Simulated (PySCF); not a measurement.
# C5H4OS: calculation and literature

Molfile (atoms numbered from 1):
```
C5H4OS
     RDKit          3D

 11 11  0  0  0  0  0  0  0  0999 V2000
   -2.6741    0.5039    0.5998 O   0  0  0  0  0  0  0  0  0  0  0  0
   -1.8444   -0.2949    0.2419 C   0  0  0  0  0  0  0  0  0  0  0  0
   -0.4138    0.0044    0.0721 C   0  0  0  0  0  0  0  0  0  0  0  0
    0.5757   -0.9399   -0.3404 C   0  0  0  0  0  0  0  0  0  0  0  0
    1.8245   -0.3883   -0.4107 C   0  0  0  0  0  0  0  0  0  0  0  0
    1.7994    1.2777    0.0239 S   0  0  0  0  0  0  0  0  0  0  0  0
    0.1205    1.2548    0.3039 C   0  0  0  0  0  0  0  0  0  0  0  0
   -2.1266   -1.3536    0.0085 H   0  0  0  0  0  0  0  0  0  0  0  0
    0.3608   -1.9844   -0.5730 H   0  0  0  0  0  0  0  0  0  0  0  0
    2.7612   -0.8670   -0.6931 H   0  0  0  0  0  0  0  0  0  0  0  0
   -0.4249    2.1412    0.6258 H   0  0  0  0  0  0  0  0  0  0  0  0
  1  2  2  0
  2  3  1  0
  3  4  1  0
  4  5  2  0
  5  6  1  0
  6  7  1  0
  7  3  2  0
  2  8  1  0
  4  9  1  0
  5 10  1  0
  7 11  1  0
M  END
```

Published estimates (parent shift plus substituent increments) and measurements: δ ¹H H11 8.12; H9 7.53; H10 7.37 ppm (estimated from measurements, as parent shift plus tabulated substituent increment; solution, not stated per compound (mostly CDCl3 or CCl4); Pretsch, Buehlmann, Badertscher, Structure Determination of Organic Compounds, 4th ed. (2009)).

[PySCF 2.14.0 with density-fitted response routines: NMR shieldings at WP04/pcSseg-2/GIAO; PBE0-D3(BJ)/def2-SVP structure; a single conformation; no solvent; no relativistic terms]

(1) How close does the calculation come?

(2) How far are the unscaled ¹H shifts from the references?

Results:

(1) 
Reference values: estimated from measurements, as parent shift plus tabulated substituent increment (solution, not stated per compound (mostly CDCl3 or CCl4); Pretsch, Buehlmann, Badertscher, Structure Determination of Organic Compounds, 4th ed. (2009)).
```json
{"atoms": "H11", "quantity": "δ ¹H", "reference": "8.12", "computed": "8.29", "computed, scaled": "8.30"}
{"atoms": "H9", "quantity": "δ ¹H", "reference": "7.53", "computed": "7.33", "computed, scaled": "7.35"}
{"atoms": "H10", "quantity": "δ ¹H", "reference": "7.37", "computed": "7.17", "computed, scaled": "7.20"}
```

Computed shifts are σ(ref) − σ with the named reference compound (TMS for H and C) calculated as an isolated molecule at the same level. The measured values may be among those fitted. Scaled to experiment by linear calibration (H and C: mostly CDCl3 data, vs TMS): ¹H (scatter 0.17 ppm rms). A few per cent of atoms miss by over 2 rms, more outside the fitted compound classes.

(2) Mean signed difference -0.08 ppm, mean absolute 0.19 ppm over 3 comparisons; the largest is -0.20 ppm at H9 (hydrogen on an aromatic CH).

Time and hardware: the WP04/pcSseg-2 NMR shielding run behind this (11 atoms in its input) took 82 s of wall time on one thread (processor not recorded).
